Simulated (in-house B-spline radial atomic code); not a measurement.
Whole-atom quantities along the 83-electron series, configuration 1s2 2s2 2p6 3s2 3p6 3d10 4s2 4p6 4d10 4f14 5s2 5p6 5d10 5f5/2(1) 6s2 6p1/2(2). Breit and QED terms are first order and not part of the total energy; the density at the nucleus is averaged over the nuclear charge. Computed with an all-electron radial atomic-structure program (B-spline basis): Dirac-Hartree-Fock, jj configuration that fills j = l - 1/2 first, finite nuclei.

| ion | Z | E/Z² (Eh) | Σ<r²> (bohr²) | n(0)/Z³ (bohr⁻³) | Lamb diamagnetic shielding (ppm) | repulsion over attraction | Breit energy (eV) | self-energy (eV) | vacuum polarisation (eV) |
| --- | --- | --- | --- | --- | --- | --- | --- | --- | --- |
| Np10+ | 93 | -3.3327 | 26.979 | 7.3578 | 14141.7 | 0.13248 | 1035.68 | 966.36 | -231.87 |
| Pu11+ | 94 | -3.353 | 25.401 | 7.6215 | 14405.9 | 0.13115 | 1076.94 | 1012.84 | -246.64 |
| Am12+ | 95 | -3.3735 | 23.981 | 8.0117 | 14675.6 | 0.12979 | 1119.61 | 1061.51 | -262.72 |
| Cm13+ | 96 | -3.3942 | 22.696 | 8.517 | 14951.1 | 0.12842 | 1163.73 | 1112.43 | -280.18 |

Time and hardware: 4 timed runs behind this took 1.2 to 1.7 s of wall time each, on one thread (processor not recorded).
